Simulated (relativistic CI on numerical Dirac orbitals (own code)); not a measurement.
**Slater and spin-orbit integrals, Rf57+**

Computed by Dirac-Coulomb-Breit CI, orbitals from a KLI potential per configuration, QED by a radiative potential, unscaled Slater integrals (own radial code, finite nucleus).

Slater integrals F^k, G^k are unscaled and averaged over j, outside the closed core [Ar] 3d10; ζ comes from projecting the Hamiltonian with its Breit term on Σ l·s of the shell.

- 4s2 4p6 4d10 4f: ζ(4f) = 71363 cm⁻¹; <r>(4f) = 0.2461, <r^2>(4f) = 0.0685 (bohr units).
- 4s2 4p6 4d9 4f2: ζ(4d) = 325250, F^2(4f,4f) = 434890, F^4(4f,4f) = 286140, F^6(4f,4f) = 210160, F^2(4d,4f) = 375230, F^4(4d,4f) = 242950, G^1(4d,4f) = 366050, G^3(4d,4f) = 257770, G^5(4d,4f) = 191030, ζ(4f) = 70947 cm⁻¹; <r>(4d) = 0.2682, <r^2>(4d) = 0.08244, <r>(4f) = 0.2464, <r^2>(4f) = 0.06867 (bohr units).
- 4s2 4p5 4d10 4f2: ζ(4p) = 2.9579e+06, F^2(4f,4f) = 434870, F^4(4f,4f) = 286120, F^6(4f,4f) = 210140, F^2(4p,4f) = 382560, G^2(4p,4f) = 294860, G^4(4p,4f) = 218400, ζ(4f) = 70766 cm⁻¹; <r>(4p) = 0.2646, <r^2>(4p) = 0.07981, <r>(4f) = 0.2464, <r^2>(4f) = 0.06867 (bohr units).

Averages of the first 10 configurations, taken without configuration mixing, which lowers the lowest level and can move excited configurations by several eV; other configurations of the list can lie among them:

```csv
Configuration,Parity,States,Average energy above the lowest level (eV)
4s2 4p6 4d10 4f,odd,14,18.6
4s2 4p6 4d9 4f2,even,910,436.7
4s2 4p5 4d10 4f2,odd,546,1003.5
4s2 4p6 4d10 5s,even,2,676.6
4s2 4p4 4d10 4f3,odd,5460,1990.2
4s2 4p6 4d10 5p,odd,6,925.6
4s 4p6 4d10 4f2,even,182,1581.8
4s2 4p6 4d9 4f 5s,odd,280,1089.7
4s2 4p6 4d8 4f2 5s,even,8190,1507.0
4s2 4p6 4d10 5d,even,10,1172.8
```

Timing: the run behind this took 2.3 s on one thread (processor not recorded).
